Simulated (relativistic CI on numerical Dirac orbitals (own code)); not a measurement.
# Calculated levels, Cm LX

These numbers are calculated, not measured: Dirac-Coulomb-Breit CI, KLI orbitals optimised for each configuration, model QED (radiative potential, 1s self-energy scaled to tabulated hydrogen-like ionisation energies), unscaled Slater integrals (own radial code, finite nucleus).

Configuration list (outside the closed core [Ar] 3d10): 4s2.4p6.4d, 4s2.4p6.4f, 4s2.4p5.4d2, 4s2.4p5.4d.4f, 4s.4p6.4d2, 4s.4p6.4d.4f, 4s2.4p6.5s, 4s2.4p6.5p, 4s2.4p6.5d, 4s2.4p5.4d.5s, 4p6.4d2.4f, 4s2.4p6.5f, 4s.4p6.4f.5s, 4s2.4p5.4d.5p, 4s2.4p6.5g, 4s2.4p5.4d.5d, 4s.4p6.4d.5s, 4p6.4d3, 4p5.4d4, 4p5.4d3.4f, 4p6.4d.4f2, 4p6.4f3, 4p5.4d2.4f2, 4p5.4d.4f3, 4p6.4f2.5s, 4s.4p6.4f2, 4s.4p5.4f3, 4s.4p6.4f.5p, 4s.4p5.4f2.5p, 4p6.4f2.5p. Double excitations out of closed p, d and f shells are left out; levels of such configurations are missing from the list, as are those of other unlisted configurations, and high levels can miss mixing partners. These lack a partner that the ground configuration has and come out too high: 4s2.4p5.4d.5s, 4s2.4p5.4d.5p, 4s2.4p5.4d.5d, 4s2.4p6.5d, 4s2.4p6.5f.

The lowest level is 4s2.4p6.4d 2D_3/2, with 100 % of that term; Hund's rules for 4s2.4p6.4d give 2D with J = 3/2, in agreement.

```csv
No.,Configuration,Term,J,E (10³ cm⁻¹),%,jj configuration (%)
1,4s2.4p6.4d,2D,3/2,0.0,100,4d3/2 (100)
2,4s2.4p6.4d,2D,5/2,609.4,100,4d5/2 (100)
3,4p5.4d2(3F),4D°,3/2,1901.1,36,4p3/2^3 4d3/2^2 (99)
4,4p5.4d2(3F),4D°,1/2,1922.6,79,4p3/2^3 4d3/2^2 (96)
5,4p5.4d2(3F),4F°,5/2,1945.6,33,4p3/2^3 4d3/2^2 (98)
6,4p5.4d2(3F),2G°,7/2,1958.3,35,4p3/2^3 4d3/2^2 (100)
7,4p5.4d2(1S),2P°,3/2,2062.2,34,4p3/2^3 4d3/2^2 (98)
8,4p5.4d2(3F),4D°,5/2,2474.0,47,4p3/2^3 4d3/2 4d5/2 (99)
9,4p5.4d2(3F),4G°,9/2,2508.8,69,4p3/2^3 4d3/2 4d5/2 (100)
10,4p5.4d2(3F),4F°,7/2,2520.4,41,4p3/2^3 4d3/2 4d5/2 (98)
11,4p5.4d2(3F),4D°,3/2,2546.1,46,4p3/2^3 4d3/2 4d5/2 (98)
12,4p5.4d2(3P),4P°,5/2,2550.6,37,4p3/2^3 4d3/2 4d5/2 (99)
13,4p5.4d2(1G),2H°,11/2,2562.7,73,4p3/2^3 4d3/2 4d5/2 (99)
14,4p5.4d2(3F),2G°,7/2,2570.4,45,4p3/2^3 4d3/2 4d5/2 (99)
15,4p5.4d2(3P),2S°,1/2,2597.3,35,4p3/2^3 4d3/2 4d5/2 (100)
16,4p5.4d2(1G),2F°,7/2,2627.7,33,4p3/2^3 4d3/2 4d5/2 (99)
17,4p5.4d2(3P),4D°,5/2,2632.0,46,4p3/2^3 4d3/2 4d5/2 (99)
18,4p5.4d2(3P),4S°,3/2,2649.2,37,4p3/2^3 4d3/2 4d5/2 (99)
19,4p5.4d2(1G),2G°,9/2,2658.2,64,4p3/2^3 4d3/2 4d5/2 (99)
20,4p5.4d2(1G),2F°,5/2,2704.3,52,4p3/2^3 4d3/2 4d5/2 (62)
21,4p5.4d2(3F),2D°,3/2,2805.8,44,4p3/2^3 4d3/2 4d5/2 (97)
22,4p5.4d2(3P),2P°,1/2,2875.6,74,4p3/2^3 4d3/2 4d5/2 (95)
23,4s2.4p6.4f,2F°,7/2,3050.0,66,4f7/2 (66)
24,4s2.4p6.4f,2F°,5/2,3089.1,62,4f5/2 (62)
25,4p5.4d2(3F),4G°,11/2,3114.5,73,4p3/2^3 4d5/2^2 (99)
26,4p5.4d2(1D),2D°,5/2,3150.6,51,4p3/2^3 4d5/2^2 (99)
27,4p5.4d2(3F),4F°,9/2,3172.8,50,4p3/2^3 4d5/2^2 (99)
28,4p5.4d2(1D),2P°,1/2,3221.6,59,4p3/2^3 4d5/2^2 (99)
29,4p5.4d2(1D),2F°,7/2,3223.3,44,4p3/2^3 4d5/2^2 (86)
30,4p5.4d2(1S),2P°,3/2,3337.9,56,4p3/2^3 4d5/2^2 (100)
31,4p5.4d2(3F),2F°,7/2,3384.1,36,4p3/2^3 4d5/2^2 (78)
32,4p5.4d2(3P),2P°,3/2,3455.2,54,4p3/2^3 4d5/2^2 (97)
33,4p5.4d2(3F),2D°,5/2,3478.5,55,4p3/2^3 4d5/2^2 (96)
34,4s2.4p5.4d.4f,4G,5/2,4704.0,84,4p3/2^3 4d3/2 4f5/2 (99)
35,4s2.4p5.4d.4f,2I,11/2,4791.4,46,4p3/2^3 4d3/2 4f5/2 (100)
36,4s2.4p5.4d.4f,4G,7/2,4793.2,41,4p3/2^3 4d3/2 4f5/2 (94)
37,4s2.4p5.4d.4f,4F,3/2,4813.6,37,4p3/2^3 4d3/2 4f5/2 (98)
38,4s2.4p5.4d.4f,4D,1/2,4823.5,65,4p3/2^3 4d3/2 4f5/2 (98)
39,4s2.4p5.4d.4f,2D,5/2,4833.6,29,4p3/2^3 4d3/2 4f5/2 (96)
40,4s2.4p5.4d.4f,4H,9/2,4835.8,32,4p3/2^3 4d3/2 4f5/2 (99)
41,4s2.4p5.4d.4f,2F,7/2,4862.3,31,4p3/2^3 4d3/2 4f5/2 (99)
42,4s2.4p5.4d.4f,4F,3/2,4881.5,66,4p3/2^3 4d3/2 4f5/2 (90)
43,4s2.4p5.4d.4f,4F,5/2,4895.8,37,4p3/2^3 4d3/2 4f5/2 (92)
44,4s2.4p5.4d.4f,2H,9/2,4941.2,37,4p3/2^3 4d3/2 4f5/2 (95)
45,4s2.4p5.4d.4f,4P,1/2,4951.9,50,4p3/2^3 4d3/2 4f5/2 (89)
46,4s2.4p5.4d.4f,4G,7/2,4953.2,34,4p3/2^3 4d3/2 4f5/2 (91)
47,4s2.4p5.4d.4f,2G,7/2,4989.3,27,4p3/2^3 4d3/2 4f7/2 (91)
48,4p5.4d2(3F),4G°,5/2,5005.3,48,4p1/2 4p3/2^4 4d3/2^2 (99)
49,4s2.4p5.4d.4f,2D,5/2,5011.6,32,4p3/2^3 4d3/2 4f5/2 (96)
50,4s2.4p5.4d.4f,2H,11/2,5015.5,38,4p3/2^3 4d3/2 4f7/2 (98)
51,4s2.4p5.4d.4f,2P,3/2,5016.8,27,4p3/2^3 4d3/2 4f5/2 (89)
52,4s2.4p5.4d.4f,4F,9/2,5027.3,38,4p3/2^3 4d3/2 4f7/2 (92)
53,4s2.4p5.4d.4f,4I,13/2,5043.9,53,4p3/2^3 4d3/2 4f7/2 (92)
54,4s2.4p5.4d.4f,4D,7/2,5056.2,32,4p3/2^3 4d3/2 4f7/2 (96)
55,4s2.4p5.4d.4f,2F,5/2,5058.0,42,4p3/2^3 4d3/2 4f7/2 (88)
56,4s2.4p5.4d.4f,2H,9/2,5072.8,33,4p3/2^3 4d3/2 4f7/2 (95)
57,4s2.4p5.4d.4f,4G,9/2,5104.0,34,4p3/2^3 4d3/2 4f7/2 (94)
58,4s2.4p5.4d.4f,2F,5/2,5112.7,55,4p3/2^3 4d3/2 4f7/2 (93)
59,4s2.4p5.4d.4f,2P,3/2,5121.1,26,4p3/2^3 4d3/2 4f7/2 (95)
60,4s2.4p5.4d.4f,2G,7/2,5121.9,40,4p3/2^3 4d3/2 4f7/2 (93)
61,4s2.4p5.4d.4f,4H,11/2,5131.3,40,4p3/2^3 4d3/2 4f7/2 (92)
62,4s2.4p5.4d.4f,2G,7/2,5144.2,29,4p3/2^3 4d3/2 4f7/2 (94)
63,4s2.4p5.4d.4f,2D,3/2,5161.5,50,4p3/2^3 4d3/2 4f7/2 (85)
64,4s2.4p5.4d.4f,4P,5/2,5164.6,34,4p3/2^3 4d3/2 4f7/2 (97)
65,4s2.4p5.4d.4f,2P,1/2,5183.6,52,4p3/2^3 4d3/2 4f7/2 (89)
66,4p5.4d2(1S),2P°,1/2,5224.3,54,4p1/2 4p3/2^4 4d3/2^2 (99)
67,4p5.4d2(3F),2D°,3/2,5283.7,54,4p1/2 4p3/2^4 4d3/2^2 (98)
68,4s2.4p5.4d.4f,4F,5/2,5415.5,31,4p3/2^3 4d5/2 4f5/2 (97)
69,4s2.4p5.4d.4f,4P,3/2,5426.5,41,4p3/2^3 4d5/2 4f5/2 (98)
70,4s2.4p5.4d.4f,4F,7/2,5427.7,40,4p3/2^3 4d5/2 4f5/2 (95)
```

Energies count from the lowest computed level; ° marks odd parity. Percentages are summed over parent terms; the parents shown are those of the largest component, closed shells are left out there. Filled j subshells are mostly left out of the jj labels.

The mean weight of the leading LS term, summed over parents, in these 70 levels is 47 %, and that of the leading jj configuration (from the same eigenvectors) 94 %, so jj coupling describes them better and the LS labels are nominal.

At this charge energies of transitions that change n are usually good to better than 1 %, and those within a shell (Δn = 0) to a few per cent.

LS names give the leading component of a level, which can be under half, so a name can repeat, a term be missing and a line seem to break the LS rules.

The run behind this needed 16 s of wall time on one thread of Arm Neoverse V1. The host was shared, so the time is rough.
